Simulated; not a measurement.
Reactions of C2H8AlB (`CC[BH][AlH2]`).

Gas-phase electronic energies from the program, PBE0-D4/def2-TZVP geometries. CCSD(T)/CBS adds triple-zeta CCSD(T) − MP2 to the extrapolated MP2 energy (def2 sets, frozen cores). This one scheme is used for every species. One conformer a species, not always the lowest.

(1) Order these by ΔE at CCSD(T)/CBS, lowest first. (An estimate is asked.)
A. `CC[BH][AlH2]` + `BC` → `BCBCC` + `[AlH3]`
B. `CC[BH][AlH2]` + `[SH][Al]([Cl])[Cl]` → `C[S][Al]([Cl])[Cl]` + `C[BH][AlH2]`
C. `CC[BH][AlH2]` + ethanol → diethyl ether + `[BH2][AlH2]`
D. `CC[BH][AlH2]` + H₂ → `[BH2][AlH2]` + ethane
E. `CC[BH][AlH2]` + `NC(O)O` → `CNC(O)O` + `C[BH][AlH2]`
F. `CC[BH][AlH2]` + `N=C=CO` → `CCN=C=CO` + `[BH2][AlH2]`
G. `CC[BH][AlH2]` + H₂O → `CCBO` + `[AlH3]`
H. `CC[BH][AlH2]` + `BCC(C)C` → `BBCC` + `CC(C)[CH2][AlH2]`

Largest T1 diagnostic: 0.014, for `N=C=CO`.

Results:

(1) G (-168.1 kJ/mol), A (-51.0 kJ/mol), D (-20.2 kJ/mol), H (-11.5 kJ/mol), B (+12.4 kJ/mol), E (+31.0 kJ/mol), F (+49.7 kJ/mol), C (+69.8 kJ/mol).

Wall-clock times of runs on species here: PBE0-D4/def2-TZVP vibrational analysis (18 runs), 0.15 s to 8.3 min each. They ran on 2 to 4 threads of various AMD EPYC, Arm Neoverse and Intel Xeon processors (where recorded). Some shared hosts; development build.
